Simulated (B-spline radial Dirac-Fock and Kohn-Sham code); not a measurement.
Subshell photoionisation cross sections of Lr⁺ against photon energy

System: Lr⁺, [Rn] 5f14 7s2.

Input file task.json (cfg lists n, l and occupation; rrms is the nuclear radius in fm):

```json
{"items": [{
  "Z": 103,
  "q": 1,
  "cfg": [[1, 0, 2], [2, 0, 2], [2, 1, 6], [3, 0, 2], [3, 1, 6], [3, 2, 10], [4, 0, 2], [4, 1, 6], [4, 2, 10], [4, 3, 14], [5, 0, 2], [5, 1, 6], [5, 2, 10], [5, 3, 14], [6, 0, 2], [6, 1, 6], [7, 0, 2]],
  "A": 266,
  "rrms": 5.9465,
  "do": ["binding", "quiet", "photo", "scan"],
  "hv": [47.6, 80, 100, 300, 567.0, 584.0, 6000, 12000, 22800.0, 28200.0, 30000, 36300.0, 84100.0, 100000, 199000.0, 200000]
}]}
```

Launch: `python xray_run.py task.json out`

Method: a relativistic central-field model (Hartree-Slater potential of the initial state, Latter tail, multipole expansion of the photon field, Dirac-Fock thresholds). Computed with a radial finite-basis atomic code. Values are in kb; a dash marks an energy below the computed threshold. Values for outer subshells far above threshold carry numerical ripple of a few per cent.

```csv
hν (eV),5p1/2,5d3/2,5f7/2,6s,6p1/2
47.6,–,–,5320,–,–
80,–,–,12400,–,1600
100,–,–,13400,243,815
300,–,173,78.1,24.4,32.3
567,42.8,91.2,278,10.4,6.73
584,39.1,91.3,275,9.96,6.35
6000,1.69,3.43,1.18,0.300,0.305
12000,0.529,0.565,0.0918,0.0858,0.0929
22800,0.152,0.0834,0.00670,0.0259,0.0266
28200,0.0964,0.0423,0.00272,0.0169,0.0169
30000,0.0843,0.0346,0.00209,0.0149,0.0148
36300,0.0552,0.0185,0.000910,0.0102,0.00969
84100,0.00733,0.00101,2.15e-05,0.00165,0.00129
100000,0.00473,0.000550,9.94e-06,0.00111,0.000830
199000,0.000798,4.85e-05,4.96e-07,0.000226,0.000140
200000,0.000788,4.77e-05,4.86e-07,0.000223,0.000139
```

At 200000 eV the multipoles beyond E1 give 43.3 % of 5p1/2, 71.1 % of 5d3/2, 85.1 % of 5f7/2, 24.4 % of 6s, 43.3 % of 6p1/2.
